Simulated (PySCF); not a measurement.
Geometries of 3 isomers of C4H9B, from PBE0-D3(BJ)/def2-SVP geometry optimisation, gas phase in PySCF. One conformer each, no zero-point energy, no frequencies.

Question: Which isomer lies lowest at this level?
A.
```xyz
14
angstrom
C      2.760    0.530    0.350
C      1.702   -0.101   -0.187
B      0.251    0.264    0.221
C     -0.993   -0.471   -0.380
C     -2.374    0.094   -0.073
H      3.796    0.300    0.075
H      2.619    1.318    1.098
H      1.900   -0.882   -0.935
H      0.115    1.132    1.065
H     -0.844   -0.607   -1.469
H     -0.903   -1.508    0.012
H     -2.489    1.109   -0.484
H     -2.540    0.169    1.013
H     -3.184   -0.523   -0.491
```
B.
```xyz
14
angstrom
B      1.897    0.334   -0.360
C      0.567   -0.369   -0.773
C     -0.618   -0.210    0.136
C     -1.108   -1.238    0.838
C     -1.202    1.168    0.225
H      1.931    1.204    0.481
H      2.925    0.039   -0.930
H      0.365    0.110   -1.760
H      0.756   -1.426   -1.027
H     -0.679   -2.241    0.758
H     -1.955   -1.111    1.517
H     -1.585    1.493   -0.758
H     -0.436    1.903    0.521
H     -2.027    1.218    0.949
```
C.
```xyz
14
angstrom
C     -1.564    1.260    0.376
C     -0.651    0.268    0.362
C     -1.046   -1.158    0.625
B      0.824    0.660    0.049
C      2.016   -0.351   -0.007
H     -2.628    1.079    0.577
H     -1.269    2.296    0.183
H     -0.824   -1.797   -0.247
H     -2.117   -1.263    0.856
H     -0.473   -1.581    1.467
H      1.056    1.841   -0.130
H      2.691   -0.144   -0.853
H      1.740   -1.416   -0.012
H      2.631   -0.170    0.897
```

Answer: C. That is `C=C(C)BC`, 4.5 kcal/mol below the next.

| SMILES | atoms numbered as above | E (Eh) | relative (kcal/mol) | relative (kJ/mol) | dipole (D) |
| --- | --- | --- | --- | --- | --- |
| C=C(C)BC | [CH2:1]=[C:2]([CH3:3])[BH:4][CH3:5] | -182.30996 | 0.0 | 0.0 | 0.68 |
| C=CBCC | [CH2:1]=[CH:2][BH:3][CH2:4][CH3:5] | -182.30272 | 4.5 | 19.0 | 0.82 |
| BCC(=C)C | [BH2:1][CH2:2][C:3](=[CH2:4])[CH3:5] | -182.28761 | 14.0 | 58.7 | 0.67 |

Time and hardware: 3 timed runs behind this (PBE0-D3(BJ)/def2-SVP geometry optimisation; inputs of 14 atoms) took 30 to 66 s of wall time each, on one thread of Arm Neoverse V2 (where recorded). Some hosts were shared, so the times are rough.
